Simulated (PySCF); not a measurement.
**CH10GeOSi2: core ionisation energies**

Compound: CH10GeOSi2.
Geometry (PBE0-D3(BJ)/def2-SVP, Å), atoms numbered from 1 in this order:
```
atom  x, y, z in Å
C1    -0.5473    2.4081   -0.0654
O2     0.4389    1.4170   -0.1438
Si3    0.2652   -0.1315    0.4662
Si4    2.2121   -1.2942   -0.1132
Ge5   -1.6591   -1.2295   -0.4401
H6    -1.5050    2.0815   -0.5133
H7    -0.7469    2.7109    0.9791
H8    -0.2010    3.2948   -0.6175
H9     0.1061   -0.0937    1.9606
H10    2.1609   -2.6561    0.5050
H11    3.4344   -0.5845    0.3727
H12    2.2933   -1.4474   -1.5982
H13   -1.6952   -2.6826    0.0754
H14   -2.9811   -0.5486   -0.0324
H15   -1.5925   -1.2649   -1.9793
```

Computed, not measured: delta-SCF UKS SCAN, pcX-2 on the ionised atom, pcseg-1 elsewhere, spin-free X2C in PySCF 2.14.0. Binding energies are ΔSCF values: E(core-ionised, relaxed orbitals) − E(ground state) at a fixed geometry, referred to the vacuum level.

Task: List the computed XPS lines with their assignment.

Result: 
```json
{"atom(s)": "C1", "environment": "methoxy carbon", "level": "C 1s", "binding energy (eV)": "292.36", "2p1/2 (eV)": "–", "above the level's lowest (eV)": "0.00", "count": "1"}
{"atom(s)": "O2", "environment": "silyl ether oxygen", "level": "O 1s", "binding energy (eV)": "537.89", "2p1/2 (eV)": "–", "above the level's lowest (eV)": "0.00", "count": "1"}
{"atom(s)": "Si3", "environment": "oxygen-bound silicon", "level": "Si 2p3/2", "binding energy (eV)": "106.76", "2p1/2 (eV)": "107.38", "above the level's lowest (eV)": "+0.32", "count": "1"}
{"atom(s)": "Si3", "environment": "oxygen-bound silicon", "level": "Si 1s", "binding energy (eV)": "1846.57", "2p1/2 (eV)": "–", "above the level's lowest (eV)": "+0.44", "count": "1"}
{"atom(s)": "Si4", "environment": "SiH3 silicon", "level": "Si 2p3/2", "binding energy (eV)": "106.44", "2p1/2 (eV)": "107.06", "above the level's lowest (eV)": "0.00", "count": "1"}
{"atom(s)": "Si4", "environment": "SiH3 silicon", "level": "Si 1s", "binding energy (eV)": "1846.13", "2p1/2 (eV)": "–", "above the level's lowest (eV)": "0.00", "count": "1"}
```

The listed Si 1s values span 0.44 eV, from Si4 (bonded to 3 H and Si) to Si3 (bonded to O, H, Ge and Si).

Lowest listed Si 2p3/2: Si4, bonded to 3 H and Si. Highest, 0.32 eV above it: Si3, bonded to O, H, Ge and Si. Summing the Pauling electronegativity differences to the bonded atoms, each weighted by its formal bond order, gives +0.90 for the lowest site and +1.95 for the highest.

Task: What is the longest wavelength that can ionise Si 1s of Si3 vertically?

Result: λ = hc/E = 12398.42 eV Å / 1846.57 eV = 6.714 Å.

Spin–orbit and ligand-field terms were added within each 2p shell after the spin-free SCF. 2p1/2 minus 2p3/2 (ligand field included): Si 0.62 eV. No level of germanium is listed. One conformer (not necessarily the lowest) at the PBE0-D3(BJ)/def2-SVP geometry, without solvent, vibrations or thermal averaging.

Time and hardware: the PySCF run behind this (15 atoms in its input) took 87 s of wall time on one thread of Arm Neoverse N1, with a peak memory of 0.69 GiB. The host was shared, so the time is rough.
